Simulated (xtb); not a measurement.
C2H10Ga2O2, singlet, geometry from GFN2-xTB (such geometries of metal compounds can be far from the true shape); GFN2-xTB run with xtb 6.7.1.

Input for xtb:
```
$ xtb mol.xyz --gfn 2 --acc 1000 --json

# file mol.xyz
16

Ga     1.46277704    -0.25689119    -0.02286225
Ga    -1.46772919     0.28640224    -0.20417473
O      0.21763087     1.25248104     0.03527047
C      0.45917358     2.63707123     0.27971933
H      1.34972456     2.74675217     0.90595294
H      0.61718755     3.16656778    -0.66400551
H     -0.40255524     3.07195260     0.79505032
H      2.11469829    -0.48051900     1.35995838
H      2.22821843    -0.29267559    -1.36260812
O     -0.23089643    -1.22988886    -0.15459538
C     -0.49277585    -2.63188593    -0.12324978
H     -1.47069655    -2.80969659     0.33426539
H     -0.49192127    -3.04031612    -1.13771159
H      0.28025229    -3.13418361     0.46610250
H     -2.31657865     0.34140993     1.08565313
H     -2.03024358     0.49666626    -1.62596650
```

Task: Predict the main parts of the log of this xtb run.

Result: 
```
   ID    Z sym.   atoms
    1   31 Ga     1, 2
    2    8 O      3, 10
    3    6 C      4, 11
    4    1 H      5-9, 12-16

           -------------------------------------------------
          |                Calculation Setup                |
           -------------------------------------------------

molecular fragmentation (1/2 indicates fragments):
1111111111111112
# atoms in fragment 1/2:    15     1
 fragment masses (1/2) :      204.54        1.01
CMA distance (Bohr)    :   4.929
constraining FC (au)   :  0.0500

           -------------------------------------------------
          |                 G F N 2 - x T B                 |
           -------------------------------------------------

          ...................................................
          :                      SETUP                      :
          :.................................................:
          :  # basis functions                  46          :
          :  # atomic orbitals                  44          :
          :  # shells                           24          :
          :  # electrons                        36          :
          :  max. iterations                   250          :
          :  Hamiltonian                  GFN2-xTB          :
          :  restarted?                      false          :
          :  GBSA solvation                  false          :
          :  PC potential                    false          :
          :  electronic temp.          300.0000000     K    :
          :  accuracy                 1000.0000000          :
          :  -> integral cutoff          0.2000000E+02      :
          :  -> integral neglect         0.1000000E-04      :
          :  -> SCF convergence          0.1000000E-02 Eh   :
          :  -> wf. convergence          0.1000000E+00 e    :
          :  Broyden damping             0.4000000          :
          :  net charge                          0          :
          :  unpaired electrons                  0          :
          ...................................................

 iter      E             dE          RMSdq      gap      omega  full diag
   1    -19.9717755 -0.199718E+02  0.130E+01    7.32       0.0  T
   2    -20.1248643 -0.153089E+00  0.978E+00    7.10       1.0  T
   3    -20.1247866  0.776092E-04  0.175E+00    6.81       1.0  T
   4    -20.1277588 -0.297214E-02  0.539E-01    6.89       1.0  T
   5    -20.1278653 -0.106515E-03  0.187E-01    6.89       1.0  T
   6    -20.1278697 -0.442639E-05  0.611E-02    6.90       1.0  T

   *** convergence criteria satisfied after 6 iterations ***

         :::::::::::::::::::::::::::::::::::::::::::::::::::::
         ::                     SUMMARY                     ::
         :::::::::::::::::::::::::::::::::::::::::::::::::::::
         :: total energy             -19.995674155095 Eh    ::
         :: gradient norm              0.000253137096 Eh/a0 ::
         :: HOMO-LUMO gap              6.895812884737 eV    ::
         ::.................................................::
         :: SCC energy               -20.127839635291 Eh    ::
         :: -> isotropic ES            0.074582675130 Eh    ::
         :: -> anisotropic ES         -0.000670374792 Eh    ::
         :: -> anisotropic XC          0.005686505753 Eh    ::
         :: -> dispersion             -0.011247618516 Eh    ::
         :: repulsion energy           0.132165480197 Eh    ::
         :: add. restraining           0.000000000000 Eh    ::
         :: total charge              -0.000000000000 e     ::
         :::::::::::::::::::::::::::::::::::::::::::::::::::::

           -------------------------------------------------
          |                Property Printout                |
           -------------------------------------------------

    * Orbital Energies and Occupations

         #    Occupation            Energy/Eh            Energy/eV
      -------------------------------------------------------------
[...]
        29                          0.0676752               1.8415
       ...                                ...                  ...
        44                          1.4943531              40.6634
      -------------------------------------------------------------
                  HL-Gap            0.2534165 Eh            6.8958 eV
             Fermi-level           -0.2872744 Eh           -7.8171 eV

     #   Z          covCN         q      C6AA      α(0)
     1  31 Ga       3.770     0.214   213.313    32.753
     2  31 Ga       3.771     0.213   213.318    32.754
     3   8 O        2.302    -0.324    19.382     5.946
     4   6 C        3.632     0.058    19.984     6.436
     5   1 H        0.924     0.053     2.279     2.361
     6   1 H        0.924     0.051     2.303     2.373
     7   1 H        0.924     0.053     2.279     2.361
     8   1 H        0.907    -0.056     4.242     3.222
     9   1 H        0.907    -0.050     4.097     3.166
    10   8 O        2.302    -0.324    19.382     5.946
    11   6 C        3.632     0.058    19.984     6.436
    12   1 H        0.924     0.053     2.279     2.361
    13   1 H        0.924     0.051     2.303     2.373
    14   1 H        0.924     0.053     2.279     2.361
    15   1 H        0.907    -0.056     4.242     3.222
    16   1 H        0.907    -0.050     4.097     3.166

 Mol. C6AA /au·bohr⁶  :       3981.106765
 Mol. C8AA /au·bohr⁸  :     202797.283120
 Mol. α(0) /au        :        117.236810

Wiberg/Mayer (AO) data.
largest (>0.10) Wiberg bond orders for each atom

 ---------------------------------------------------------------------------
     #   Z sym  total        # sym  WBO       # sym  WBO       # sym  WBO
 ---------------------------------------------------------------------------
     1  31 Ga   3.009 --     8 H    0.799     9 H    0.798     3 O    0.646
                            10 O    0.646
     2  31 Ga   3.010 --    15 H    0.799    16 H    0.798    10 O    0.646
                             3 O    0.646
     3   8 O    2.420 --     4 C    0.956     2 Ga   0.646     1 Ga   0.646
     4   6 C    3.944 --     6 H    0.977     5 H    0.973     7 H    0.973
                             3 O    0.956
     5   1 H    0.997 --     4 C    0.973
     6   1 H    0.997 --     4 C    0.977
     7   1 H    0.997 --     4 C    0.973
     8   1 H    0.997 --     1 Ga   0.799     9 H    0.128
     9   1 H    0.997 --     1 Ga   0.798     8 H    0.128
    10   8 O    2.420 --    11 C    0.956     2 Ga   0.646     1 Ga   0.646
    11   6 C    3.944 --    13 H    0.977    14 H    0.973    12 H    0.973
                            10 O    0.956
    12   1 H    0.997 --    11 C    0.973
    13   1 H    0.997 --    11 C    0.977
    14   1 H    0.997 --    11 C    0.973
    15   1 H    0.997 --     2 Ga   0.799    16 H    0.128
    16   1 H    0.997 --     2 Ga   0.798    15 H    0.128
 ---------------------------------------------------------------------------

Topologies differ in total number of bonds
Writing topology from bond orders to xtbtopo.mol

molecular dipole:
                 x           y           z       tot (Debye)
 q only:       -0.007      -0.006       0.101
   full:       -0.005      -0.006       0.089       0.228
molecular quadrupole (traceless):
                xx          xy          yy          xz          yz          zz
 q only:       -3.776       2.476       9.523       0.305       1.155      -5.747
  q+dip:       -8.874       3.359       8.865      -0.444       0.810       0.009
   full:       -6.152       3.589      13.075       0.289       1.536      -6.922

           -------------------------------------------------
          | TOTAL ENERGY              -19.995674155095 Eh   |
          | GRADIENT NORM               0.000253137096 Eh/α |
          | HOMO-LUMO GAP               6.895812884737 eV   |
           -------------------------------------------------

normal termination of xtb
```
